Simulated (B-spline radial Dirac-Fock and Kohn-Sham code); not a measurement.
Calculated with a radial B-spline solver, using ΔSCF Dirac-Fock with Breit, self-energy and vacuum polarisation, finite nucleus, configuration average. Free atoms and ions in their tabulated ground configurations, energies from the vacuum level.

Q: Order these levels by binding energy, lowest first.
A. Ag⁵⁺ 2p3/2
B. Ds 3p3/2
C. V²⁺ 1s
D. No⁷⁺ 3p1/2
E. Th⁵⁺ 3p3/2
F. Lr⁶⁺ 3d3/2

A: A (3445.5 eV), E (4112.9 eV), F (5277.0 eV), C (5495.5 eV), B (7053.4 eV), D (7367.7 eV).
